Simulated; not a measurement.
Correlation energies from several functionals, in hartree. Species: K+ [Ar]; Hg+ [Xe] 4f14 5d10 6s1; K4+ [Ne] 3s2 3p3; Sn3+ [Kr] 4d10 5s1; Re2+ [Xe] 4f14 5d5. Method: non-relativistic Kohn-Sham, LDA (Slater exchange, Perdew-Wang correlation), spin-polarised, spherical densities, point nucleus; computed with a radial shooting solver on a logarithmic mesh with Libxc functionals. Every spin shell is full or empty, so the densities are truly spherical. Functionals are evaluated on that one density, not self-consistently.

PW92: K+ -1.4704; Hg+ -8.2784; K4+ -1.2614; Sn3+ -4.6203; Re2+ -7.5881
PZ: K+ -1.4679; Hg+ -8.2845; K4+ -1.2545; Sn3+ -4.6180; Re2+ -7.5875
Wigner: K+ -0.93948; Hg+ -4.2709; K4+ -0.71622; Sn3+ -2.5178; Re2+ -3.8551
Chachiyo: K+ -1.4444; Hg+ -8.1877; K4+ -1.2368; Sn3+ -4.5608; Re2+ -7.5001
PBE: K+ -0.72331; Hg+ -4.8762; K4+ -0.57239; Sn3+ -2.5664; Re2+ -4.4335
P86: K+ -0.82168; Hg+ -5.4741; K4+ -0.65841; Sn3+ -2.9032; Re2+ -4.9778
AM05: K+ -1.3372; Hg+ -7.8027; K4+ -1.1447; Sn3+ -4.3076; Re2+ -7.1465
OP (B88): K+ -0.74882; Hg+ -4.2311; K4+ -0.60554; Sn3+ -2.3731; Re2+ -3.8548
TPSS: K+ -0.72769; Hg+ -4.8727; K4+ -0.57878; Sn3+ -2.5668; Re2+ -4.4283
revTPSS: K+ -0.74416; Hg+ -4.9128; K4+ -0.59178; Sn3+ -2.5946; Re2+ -4.4646
r2SCAN: K+ -0.71662; Hg+ -4.9242; K4+ -0.58006; Sn3+ -2.5681; Re2+ -4.4901
B95: K+ -0.84874; Hg+ -6.0459; K4+ -0.69733; Sn3+ -3.1439; Re2+ -5.4946
Tao-Mo: K+ -0.66901; Hg+ -4.7676; K4+ -0.52678; Sn3+ -2.4807; Re2+ -4.3301

Timing: 5 timed runs behind this needed 0.13 to 0.32 s of wall time each (median 0.22 s), on one thread (processor not recorded).
